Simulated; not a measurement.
Total energies of C₂H₆OSiZn (`O[SiH]1C[CH2][Zn]1`).

```xyz
11

O    -0.070    0.445    2.462
Si   -0.784    0.247    0.979
C     0.542    0.185   -0.459
C     0.323   -0.916   -1.489
Zn   -1.078   -1.772   -0.274
H    -0.326    1.219    2.964
H    -1.702    1.422    0.788
H     1.495    0.062    0.065
H     0.525    1.184   -0.911
H     1.206   -1.509   -1.712
H    -0.132   -0.567   -2.415
```

Total charge 0; spin multiplicity 1. For Zn the d shell is correlated and the shells below it are frozen. Scalar relativity is left out up to krypton. All single points use the PBE0-D4/def2-TZVP geometry. It is one conformer, not always the lowest. Basis def2-TZVPP.

RPA on PBE orbitals: Hartree–Fock energy of these orbitals -2220.78385 Eh, correlation -1.80622 Eh (frozen core).

```json
{"functional": "LDA (SPW92)", "energy without D4 (Eh)": "-2218.67056", "D4 term (kJ/mol)": "–"}
{"functional": "PBE", "energy without D4 (Eh)": "-2223.39767", "D4 term (kJ/mol)": "-24.9"}
{"functional": "revPBE", "energy without D4 (Eh)": "-2223.77323", "D4 term (kJ/mol)": "-73.6"}
{"functional": "BLYP", "energy without D4 (Eh)": "-2224.02773", "D4 term (kJ/mol)": "-54.7"}
{"functional": "r2SCAN", "energy without D4 (Eh)": "-2223.87507", "D4 term (kJ/mol)": "-5.9"}
{"functional": "B97M-V", "energy without D4 (Eh)": "-2223.55046", "D4 term (kJ/mol)": "–"}
{"functional": "PBE0", "energy without D4 (Eh)": "-2223.45094", "D4 term (kJ/mol)": "-21.1"}
{"functional": "B3LYP", "energy without D4 (Eh)": "-2224.07512", "D4 term (kJ/mol)": "-40.5"}
{"functional": "r2SCANh", "energy without D4 (Eh)": "-2223.84844", "D4 term (kJ/mol)": "-6.4"}
{"functional": "r2SCAN0", "energy without D4 (Eh)": "-2223.81068", "D4 term (kJ/mol)": "-7.1"}
{"functional": "HSE06 (plane-wave form)", "energy without D4 (Eh)": "-2223.43473", "D4 term (kJ/mol)": "-19.7"}
{"functional": "BHLYP", "energy without D4 (Eh)": "-2223.86135", "D4 term (kJ/mol)": "-32.2"}
{"functional": "CAM-B3LYP", "energy without D4 (Eh)": "-2224.04154", "D4 term (kJ/mol)": "-21.5"}
{"functional": "LC-ωPBE", "energy without D4 (Eh)": "-2223.57376", "D4 term (kJ/mol)": "–"}
{"functional": "ωB97X-V", "energy without D4 (Eh)": "-2223.73001", "D4 term (kJ/mol)": "–"}
{"functional": "ωB97M-V", "energy without D4 (Eh)": "-2223.81261", "D4 term (kJ/mol)": "–"}
{"functional": "B2PLYP", "energy without D4 (Eh)": "-2223.47370", "D4 term (kJ/mol)": "–"}
{"functional": "PBE-QIDH", "energy without D4 (Eh)": "-2223.09416", "D4 term (kJ/mol)": "–"}
```

B3LYP takes the VWN-RPA correlation (the form of Gaussian; ORCA's B3LYP/G). HSE06 is the plane-wave form, built on full-range PBE exchange. The double hybrids freeze the cores in their second-order part.

LC-ωPBE has ω = 0.4 bohr⁻¹.

Wall times of runs on this molecule (11 atoms): LC-wPBE/def2-TZVPP single point, 3.9 s; PBE0-D4/def2-TZVPP single point, 4.2 s; B97M-V/def2-TZVPP single point, 10 s; wB97M-V/def2-TZVPP single point, 15 s; PBE0-D4/def2-TZVP relaxation, 2.1 min; PBE0-D4/def2-TZVP vibrational analysis, 3.3 min. They ran on 4 threads of AMD EPYC 7B13. The hosts were shared with other jobs. The program was a development build.
